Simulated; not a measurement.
Input for the program:
Input:
```yaml
crystal:
  periodic: [false, false, false]
  atoms:
    - {symbol: N, position_ang: [-0.00000000, -0.00000000, -1.07058933]}
    - {symbol: P, position_ang: [0.00000000, 0.00000000, 0.38043653]}
    - {symbol: H, position_ang: [0.00000000, 0.00000000, 1.78757733]}
basis:
  gaussian:
    orbitals: 6-31G*
hamiltonian:
  xc: {name: PBE0-DH}
total_charge: 1
```

Q: What does this run give for the total energy, MP2 correlation energy, number of basis functions?

A: 
```json
{
 "total_energy": "-395.9778 Eh",
 "MP2 correlation energy": "-0.4161 Eh",
 "number_of_basis_functions": "36"
}
```
